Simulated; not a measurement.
`CB([SiH3])Cl` + `[SH][GeH2][Cl]` → `C[S][GeH2][Cl]` + `[SiH3]BCl`  (substitution at a C–B bond)

Gas-phase electronic energies from the program, PBE0-D4/def2-TZVP geometries. CBS: MP2 limit from def2 TZ/QZ plus the TZ coupled-cluster correction, frozen cores. This one scheme is used for every species. For Ge outer-core shells are correlated without core-valence functions, which leaves a few kJ/mol of doubt a bond. Scalar relativity is left out up to krypton. One conformer a species, not always the lowest.

`CB([SiH3])Cl`:

```xyz
10

C    -1.025    1.112   -0.503
B     0.281    0.273   -0.530
Si    0.750   -1.173    0.809
Cl    1.463    0.552   -1.802
H    -1.242    1.472    0.508
H    -1.858    0.439   -0.747
H    -1.045    1.949   -1.204
H     1.119   -2.434    0.110
H    -0.369   -1.461    1.749
H     1.925   -0.728    1.610
```

`[SH][GeH2][Cl]`:

Z-matrix (Å, degrees):
```
Ge
Cl 1 2.156
S 1 2.205 2 110.8
H 1 1.530 2 107.6 3 -116.4
H 1 1.532 2 105.9 3 120.9
H 3 1.343 1 94.0 2 72.4
```

`C[S][GeH2][Cl]`:

```xyz
9

C     0.298    1.269   -0.845
S     0.606    0.877    0.899
Ge   -0.341   -1.099    0.987
Cl    0.684   -2.464   -0.343
H     0.779    0.540   -1.496
H    -0.771    1.317   -1.057
H     0.738    2.250   -1.023
H    -0.208   -1.639    2.413
H    -1.785   -1.053    0.466
```

`[SiH3]BCl`:

Z-matrix (Å, degrees):
```
Si
B 1 2.016
H 1 1.486 2 113.0
H 1 1.490 2 108.8 3 121.4
H 1 1.490 2 109.0 3 -121.5
Cl 2 1.739 1 121.6 3 -0.7
H 2 1.194 1 122.6 3 179.4
```

```csv
species,CCSD(T)/CBS(def2) energy (Eh)
`CB([SiH3])Cl`,-815.34368
`[SH][GeH2][Cl]`,-2935.52817
`C[S][GeH2][Cl]`,-2974.78596
`[SiH3]BCl`,-776.06195
```

(1) Work out ΔE.

Largest T1 diagnostic among the species: 0.014.

## Answers

(1) ΔE = (-2974.78596) + (-776.06195) − (-815.34368) − (-2935.52817) = 0.02394 Eh = +15.0 kcal/mol.

At CCSD(T), def2-SVP lies +1.9 kcal/mol from the extrapolated value and def2-TZVPP +0.4 kcal/mol. Leaving LDA and LC-ωPBE aside and taking each functional with its dispersion term where it has one, the values, not all of them listed here, spread over 2.6 kcal/mol, from BLYP-D4 to B97M-V. LDA lies +1.6 kcal/mol from PBE without D4.

Wall times of runs on species here (6 to 10 atoms): BLYP-D4/def2-TZVPP single point (4 runs), 1.5 to 2.9 s each on 2 to 4 threads; LC-wPBE/def2-TZVPP single point, 2 s on 2 threads; CCSD(T)/def2-SVP single point (4 runs), 0.85 to 5.5 s each on 2 to 4 threads; B97M-V/def2-TZVPP single point (4 runs), 6 to 13 s each on 2 to 4 threads; CCSD(T)/def2-TZVPP single point (4 runs), 2.2 s to 2.6 min each on 2 to 4 threads, plus one NVIDIA H100 GPU for one of the runs; PBE0-D4/def2-TZVP vibrational analysis (4 runs), 48 s to 7.9 min each on 2 to 4 threads. The processor was AMD EPYC 7R13 (where recorded). Some hosts and some GPUs were shared, and the program was a development build.
